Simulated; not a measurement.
Reactions of `CC=C(C)[SiH3]`.

Program: an electronic-structure code. Geometries: PBE0-D4/def2-TZVP. ΔE: electronic, gas phase. CCSD(T)/CBS adds triple-zeta CCSD(T) − MP2 to the extrapolated MP2 energy (def2 sets, frozen cores). This one scheme is used for every species. Double bonds are as drawn, so ΔE can hold a change between cis and trans. Functionals use def2-TZVPP. Triplets are unrestricted, without spin–orbit coupling. Scalar relativity is left out up to krypton. One conformer a species, not always the lowest.

```
                                                                      reaction  PBE-D4 (kJ/mol)  r2SCAN-D4 (kJ/mol)  ωB97X-V (kJ/mol)  ωB97M-V (kJ/mol)
                 `C/C=C(\C)[SiH3]` + `BN(C)CN` → `CN([SiH3])CN` + `B/C(C)=C/C`               91                  86                82                84
                                           `C/C=C(\C)[SiH3]` → `C=C([SiH3])CC`               13                  12                 8                 8
                        `C/C=C(\C)[SiH3]` → `C=C(C)[SiH3]` + `[CH2]` (triplet)              452                 422               453               444
                             `C/C=C(\C)[SiH3]` + NH₃ → `C/C([SiH3])=C\N` + CH₄              -16                 -17               -11               -10
                                             `C/C=C(\C)[SiH3]` → `C[SiH]1CCC1`              -59                 -60               -64               -64
                                           `C/C=C(\C)[SiH3]` → `CC/C=C/[SiH3]`                7                   4                 2                 2
                                           `C/C=C(\C)[SiH3]` → `C/C=C/[SiH2]C`              -38                 -43               -40               -43
`C/C=C(\C)[SiH3]` + `[OH][Zn][O][SiH3]` → `C[O][Zn][O][SiH3]` + `C=C(C)[SiH3]`               73                  72                68                72
                                            `C/C=C(\C)[SiH3]` → `C[Si]1(C)CC1`              -46                 -50               -44               -47
                                             `C/C=C(\C)[SiH3]` → `C=CCC[SiH3]`               20                  19                14                14
```

Give the CCSD(T)/CBS values in the same order. (An estimate is asked.)

The program gave: 85, 7, 442, -3, -56, 1, -41, 75, -37, 14 kJ/mol.

Largest T1 diagnostic: 0.016, for `[OH][Zn][O][SiH3]`.

Wall times of runs on species here (3 to 15 atoms): PBE-D4/def2-TZVPP single point (17 runs), 0.3 to 4.8 s each on 2 to 4 threads, plus one NVIDIA H100 GPU for one of the runs; wB97X-V/def2-TZVPP single point (17 runs), 0.75 to 12 s each on 2 to 4 threads, plus one NVIDIA H100 GPU for one of the runs; wB97M-V/def2-TZVPP single point (17 runs), 0.9 to 17 s each on 2 to 4 threads, plus one NVIDIA H100 GPU for one of the runs; CCSD(T)/def2-TZVPP single point (15 runs), 0.55 s to 20 min each on 2 to 4 threads. They ran on various AMD EPYC, Arm Neoverse and Intel Xeon processors (where recorded). Some hosts and some GPUs were shared with other jobs. The program was a development build.
